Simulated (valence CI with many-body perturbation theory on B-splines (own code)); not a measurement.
## Th7+: key properties

Computed by configuration interaction combined with many-body perturbation theory (CI+MBPT): five valence electrons over a frozen Dirac-Fock core [Xe] 4f14 5d10, radial functions for each j: 9 s, 9 p, 8 d, 6 f, 3 g, 1 h, with the one-electron correlation potential Σ1 (screened to all orders), the two-electron term Σ2, the three-electron term Σ3, Breit, model QED; selected single and double excitations, second order for the rest, scaled by the run's own slope (own B-spline code, finite nucleus).

No measured spectrum was set against this ion. As an estimate, levels hold to about 250 cm⁻¹ or 0.2 % of their energy and the worst to 1 %, as in measured heavy ions of charge 2 to 7; those with d or f electrons hold less well. Among the levels kept, up to 970 cm⁻¹ of a level comes from second order outside the variational space, and about a tenth of that is noise between levels of different J, which matters for small intervals.

Levels are named by their leading jj configuration (3d3/2^4 stands for four electrons in 3d with j = 3/2), which in mixed levels can hold well under half, so a name can repeat and another be missing.

Rates and lifetimes use the calculated energies. Strong lines usually hold to 10 to 20 %, long lifetimes can be off by a factor of two.

What is the ground level?

(6s^2 6p1/2^2 6p3/2) J=3/2, composition 42 % 6s2 6p3 2P° + 32 % 6s2 6p3 4S° + 24 % 6s2 6p3 2D°, g = 1.415.

Among levels below 34.178 eV, which E1 lines absorb most strongly from the ground level?

to (6s^2 6p1/2^2 6d5/2) J=5/2 at 44.43 nm, f = 0.627; to (6s 6p1/2^2 6p3/2^2) J=3/2 at 42.26 nm, f = 0.262; to (6s^2 6p1/2 6p3/2 6d3/2) J=3/2 at 37.02 nm, f = 0.0494.

Name the longest-lived excited levels whose lifetime is computed, and their main decay.

(5f7/2 6s^2 6p1/2 6p3/2) J=11/2 at 24.333 eV lives 3.95 ms, mostly by E2 to (5f7/2 6s^2 6p1/2^2) J=7/2; (5f5/2 6s^2 6p1/2^2) J=5/2 at 14.271 eV lives 794 μs, mostly by E2 to (6s^2 6p1/2^2 6p3/2) J=3/2; (6s^2 6p1/2 6p3/2^2) J=5/2 at 9.413 eV lives 643 μs, mostly by M1 to (6s^2 6p1/2^2 6p3/2) J=3/2.

What is the ionisation energy?

95.997 eV; NIST lists 95 ± 2.1 eV (theoretical).

How well does LS coupling describe the low levels?

Among the lowest 20 levels the leading LS term, summed over configurations, holds 53 % on average. For single configurations the figures are 52 % in LS and 88 % in jj coupling. Terms mix most in the J = 7/2 level at 15.304 eV, where the leading one holds 28 %.

Time and hardware: the run behind this needed 5.5 min (wall time) on one thread of Arm Neoverse V1. The host was shared with other jobs.
